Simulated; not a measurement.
A set of 12 reactions (ligand exchange), with CCSD(T)/CBS values in kJ/mol:

```tsv
reaction	ΔE
`C[SiH2]S[SiH3]` + `C=N` → `C=N[SiH2]C` + `[SiH3]S`	30.1
`FC[SiH2][NH][AlH2]` + HI → `[AlH2][I]` + `N[SiH2]CF`	-27.0
`CO[B](C)[AlH2]` + `O[SiH2]O` → `O[SiH2][O][AlH2]` + `CBOC`	-210.6
`FC[SiH2][NH][AlH2]` + H–F → `FC[SiH2]F` + `[NH2][AlH2]`	-46.2
`[OH][Sn][O][SiH3]` + H₂Te → `[SiH3][TeH]` + `[OH][Sn][OH]`	45.9
`CC[SiH](C)F` + `BBO` → `BBO[SiH](C)F` + `CC`	-112.3
`[OH][Ge]([GeH3])([GeH3])[GeH3]` + `O[AsH2]` → `O[AsH][GeH3]` + `[OH][GeH]([GeH3])[GeH3]`	8.4
`F[BH][GeH2][F]` + `CC(=O)O` → `CC(=O)OBF` + `[F][GeH3]`	-134.2
`O=CN[SiH2]O` + CH₃NH₂ → `CN[SiH2]O` + `NC=O`	9.5
`[CH3][AlH][CH]=N` + `N=C=O` → `[CH3][AlH][N]=C=O` + `C=N`	-162.9
`BC[SiH2]CC` + CH₃SH → `BSC` + `CC[SiH2]C`	-85.8
`[F][Al]([F])[S][AlH2]` + CH₃OH → `C[O][Al]([F])[F]` + `[AlH2][SH]`	10.3
```

Gas-phase electronic energies from the program, PBE0-D4/def2-TZVP geometries. CBS: MP2 limit from def2 TZ/QZ plus the TZ coupled-cluster correction, frozen cores. This one scheme is used for every species. DFT in def2-TZVPP. B3LYP here is the variant with VWN-RPA as its local correlation; programs differ in this. def2 core potentials past Kr. For As, Ge, I, Sn, Te outer-core shells are correlated without core-valence functions, which leaves a few kJ/mol of doubt a bond. Scalar relativity is left out up to krypton. Each species was taken in one conformer, which may not be the lowest. Close contacts that the SMILES don't draw, and that count in the energies: Al···F 2.01 Å in `FC[SiH2][NH][AlH2]`; Al···F 1.99 Å in `[F][Al]([F])[S][AlH2]`.

(1) Give the mean, mean absolute and largest difference (level minus CCSD(T)/CBS, kJ/mol) for: r2SCAN-D4, PBE0-D4, ωB97X-V, ωB97M-V, B2PLYP, PBE, PBE0, B3LYP, HF/def2-TZVPP, MP2/def2-TZVPP, SCS-MP2/def2-TZVPP, CCSD/def2-TZVPP, SCS-MP2/def2-QZVPP, MP2/CBS(def2). (Estimate.)

The largest T1 diagnostic in the set is 0.018, for `N=C=O` (customary mark 0.02).

CCSD(T)/CBS is a level of theory with its own doubt, and the functionals carry their triple-zeta basis error, so these figures describe this set and don't rank the functionals.

## Answers

(1) The calculation gave: 
| level | mean | mean absolute | largest |
| --- | --- | --- | --- |
| r2SCAN-D4 | -1.1 | 2.6 | -6.5 |
| PBE0-D4 | 1.2 | 6.5 | 16.3 |
| ωB97X-V | -0.6 | 2.6 | -7.9 |
| ωB97M-V | -0.2 | 2.7 | -5.0 |
| B2PLYP | -5.7 | 6.5 | -16.9 |
| PBE | -0.4 | 11.2 | 23.7 |
| PBE0 | -1.3 | 7.6 | 14.8 |
| B3LYP | -7.6 | 8.2 | -27.6 |
| HF/def2-TZVPP | -13.4 | 17.6 | -29.2 |
| MP2/def2-TZVPP | -2.1 | 2.7 | -9.2 |
| SCS-MP2/def2-TZVPP | -3.5 | 5.2 | -11.5 |
| CCSD/def2-TZVPP | -1.9 | 4.2 | -9.4 |
| SCS-MP2/def2-QZVPP | -3.7 | 4.7 | -12.3 |
| MP2/CBS(def2) | -2.1 | 3.1 | -9.2 |

Wall-clock times of runs on species here (2 to 16 atoms): PBE0-D4/def2-TZVPP single point (46 runs), 0.15 to 28 s each on 2 to 4 threads, plus one NVIDIA H100 GPU for one of the runs; B97M-V/def2-TZVPP single point (42 runs), 0.45 to 31 s each on 2 to 4 threads, plus one NVIDIA H100 GPU for one of the runs; MP2/def2-QZVPP single point (34 runs), 4.9 to 49 s each on 2 to 4 threads, plus one NVIDIA H100 GPU for 2 of the runs; PBE0-D4/def2-TZVP vibrational analysis (41 runs), 1.2 s to 3.7 min each on 2 to 4 threads, plus one NVIDIA H100 GPU for one of the runs. They ran on various AMD EPYC, Arm Neoverse and Intel Xeon processors (where recorded). Some hosts and some GPUs were shared, so the times are rough. The program was a development build.
